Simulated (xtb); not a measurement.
Pt, septet (GFN-xTB shapes and energies of metal compounds can be far from the true ones) (another spin typed on purpose, not shown lowest).

xtb was given this input:
```
$ xtb mol.xyz --gfn 1 --chrg 0 --uhf 6 --json

# file mol.xyz
1

Pt     0.00000000     0.00000000     0.00000000
```

Q: Estimate the total energy that GFN1-xTB returns for this input.

A: -3.5943 Eh
